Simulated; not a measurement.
Reactions of BCl2H2N (`NB(Cl)Cl`).

Calculated with an electronic-structure code (gas phase, PBE0-D4/def2-TZVP geometries, no zero-point term in ΔE). CCSD(T)/CBS adds triple-zeta CCSD(T) − MP2 to the extrapolated MP2 energy (def2 sets, frozen cores). This one scheme is used for every species. Functionals use def2-TZVPP. Elements past krypton have def2 core potentials. For Br, Ge, Sn outer-core shells are correlated without core-valence functions, which leaves a few kJ/mol of doubt a bond. Scalar relativity is left out up to krypton. One conformer a species, not always the lowest.

```
                                                                          reaction  r2SCAN-D4 (kJ/mol)  CCSD(T)/CBS(def2) (kJ/mol)
                                     `NB(Cl)Cl` + `CCCOCC` → `CCOB(Cl)Cl` + `CCCN`                  -9                         -12
`NB(Cl)Cl` + `C[O][Ge]([CH3])([F])[SH]` → `SB(Cl)Cl` + `C[O][Ge]([CH3])([NH2])[F]`                  91                          87
                                     `NB(Cl)Cl` + `C#CC=O` → `C#CB(Cl)Cl` + `NC=O`                  20                          32
               `NB(Cl)Cl` + `[NH2][SnH2][SiH2]O` → `NB(N)Cl` + `O[SiH2][SnH2][Cl]`                -110                        -110
                                                `NB(Cl)Cl` + H₂S → `NB(S)Cl` + HCl                  24                          23
                               `NB(Cl)Cl` + `CCC(C)C#N` → `N#CB(Cl)Cl` + `CCC(C)N`                 160                         159
          `NB(Cl)Cl` + `C[NH][Al]([Cl])[Cl]` → `CNB(Cl)Cl` + `[NH2][Al]([Cl])[Cl]`                 -11                         -13
         `NB(Cl)Cl` + `C=C[SiH](F)N[SiH2]Cl` → `NB(F)Cl` + `C=C[SiH](Cl)N[SiH2]Cl`                  -7                          -4
                                              `NB(Cl)Cl` + HBr → `ClB(Cl)Br` + NH₃                  59                          56
                                         `NB(Cl)Cl` + `CBCF` → `NB(Cl)CF` + `CBCl`                 -10                         -12
```

Largest T1 diagnostic: 0.016, for `NC=O`.

Wall-clock times of runs on species here (2 to 18 atoms): PBE0-D4/def2-TZVPP single point (31 runs), 0.2 to 39 s each on 2 to 4 threads, plus one NVIDIA H100 GPU for 6 of the runs; PBE0-D4/def2-TZVP vibrational analysis (23 runs), 1.5 s to 4.7 min each on 2 to 4 threads, plus one NVIDIA H100 GPU for one of the runs. They ran on various AMD EPYC, Arm Neoverse and Intel Xeon processors (where recorded). Some hosts and some GPUs were shared, and the program was a development build.
